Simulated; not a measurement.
W2+, 72 electrons, occupied as [Xe] 4f14 5d3.5 6s0.5 (fractional occupations, a model configuration). Calculated with a radial shooting solver on a logarithmic mesh with Libxc functionals: scalar-relativistic Kohn-Sham, r2SCAN, spin-polarised, spherical densities, finite nucleus; open shells are filled with parallel spins first (spin-orbit coupling, left out, can overturn this in heavy ions); meta-GGA in the generalised Kohn-Sham scheme; Fermi nuclear charge, rms radius 5.3658 fm.

Local quantities along the radius. ELF = 1/(1 + alpha^2) is the electron localisation function; alpha = (tau - tau_W)/tau_unif compares the Pauli kinetic energy density with that of the uniform gas (summed over spins). tau is taken from the large components.

```
   r/bohr * ELF (the largest magnitude, 0.999, reaches the edge; | marks zero)
 0.001081 |                                                      *
 0.001465 |                                                      *
 0.001986 |                                                      *
 0.002713 |                                                      *
 0.003677 |                                                      *
 0.004983 |                                                      *
 0.006807 |                                                      *
 0.009226 |                                                     *
   0.0125 |                                                 *
  0.01708 |                                    *
  0.02315 |                   *
  0.03137 |                    *
  0.04286 |                                  *
  0.05809 |                                        *
  0.07873 |                            *
   0.1076 |                   *
   0.1458 |                                  *
   0.1975 |                                    *
   0.2699 |              *
   0.3658 |                              *
   0.4997 |                                      *
   0.6772 |                       *
   0.9178 |                    *
    1.254 |                                *
    1.699 |                           *
    2.303 |                 *
    3.146 |           *
    4.264 |   *
    5.779 *
```

On this mesh the ELF has minima near r = 0.027, 0.11, 0.27, 0.79 bohr, which separate the shells, and maxima near 0.058 (0.74), 0.17 (0.72), 0.50 (0.70), 1.3 (0.61).

Run time: the run behind this took 0.37 s of wall time on one thread (processor not recorded).
